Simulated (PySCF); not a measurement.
[Mo(Cl)3(CH3)3], neutral singlet in the gas phase. 

Z-matrix (Å, degrees):
```
Mo
C 1 2.1351
H 2 1.1038 1 116.46
H 2 1.1060 3 110.93 1 -121.93
H 2 1.1112 3 110.68 4 -121.34
C 1 2.1780 2 138.13 3 -4.40
H 6 1.1021 1 113.40 2 98.88
H 6 1.1053 7 111.67 1 127.52
H 6 1.1133 7 109.80 8 122.06
C 1 2.1825 2 74.82 3 44.05
H 10 1.1023 1 114.28 2 169.03
H 10 1.1057 11 109.75 7 155.98
H 10 1.1133 11 110.31 12 120.52
Cl 1 2.2960 2 86.80 3 -75.30
Cl 1 2.3333 2 88.86 3 -167.28
Cl 1 2.3415 2 120.70 3 110.76
```
Charge 0, multiplicity 1.

All levels are single points at this geometry (PBE-D3(BJ)/def2-SVP); Pople sets use spherical d functions. Orbital energies aren't observables, and empty levels follow the basis.

```tsv
level	HOMO (eV)	LUMO (eV)	gap (eV)	dipole (D)	vertical IE, Delta-SCF (eV)
PBE-D3(BJ)/def2-TZVP in PySCF	-6.71	-5.11	1.60	2.51	–
TPSSh-D3(BJ)/def2-TZVP in PySCF	-7.27	-4.77	2.51	2.80	–
B3LYP/6-311+G** (LANL2DZ on Mo) in PySCF	-7.80	-4.85	2.95	3.24	–
B3LYP/6-31G* (LANL2DZ on Mo) in PySCF	-7.68	-4.73	2.95	3.45	9.55
SVWN5/6-31G* (LANL2DZ on Mo) in PySCF	-6.78	-5.41	1.37	3.00	–
HF/6-31G* (LANL2DZ on Mo) in PySCF	-10.77	-0.94	9.83	5.20	–
```
